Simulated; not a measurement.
Results of a calculation; reference values are marked as such.
Po76+, 8 electrons, occupied as [He] 2s2 2p4. Code: a radial shooting solver on a logarithmic mesh with Libxc functionals. Model: Dirac Kohn-Sham, BLYP, spin-unpolarised, spherical densities, finite nucleus; open shells are shared between the two j in proportion to 2j + 1; Fermi nuclear charge, rms radius 5.5628 fm.

Radial electron density D(r) = 4 pi r^2 rho(r):

| r (bohr) | D(r) (e/bohr) |
|---|---|
| 0.001731 | 29.07 |
| 0.002148 | 38.14 |
| 0.002666 | 49.17 |
| 0.003283 | 61.55 |
| 0.004074 | 75.75 |
| 0.005056 | 90.28 |
| 0.006225 | 103.0 |
| 0.007726 | 112.7 |
| 0.009589 | 116.6 |
| 0.01181 | 113.5 |
| 0.01465 | 103.6 |
| 0.01819 | 90.73 |
| 0.02239 | 81.08 |
| 0.02779 | 79.41 |
| 0.03449 | 86.85 |
| 0.04246 | 95.91 |
| 0.0527 | 95.77 |
| 0.06541 | 78.84 |
| 0.08053 | 51.27 |
| 0.09995 | 24.01 |
| 0.124 | 7.636 |
| 0.1527 | 1.622 |
| 0.1895 | 0.1846 |
| 0.2352 | 0.01053 |
| 0.2896 | 0.0003063 |

D(r) has 2 maxima, at r = 0.00967, 0.0475 bohr, and minima at 0.0259 bohr, inside which lie 2.26 electrons.

Time and hardware: the run behind this took 0.05 s of wall time on one thread (processor not recorded).
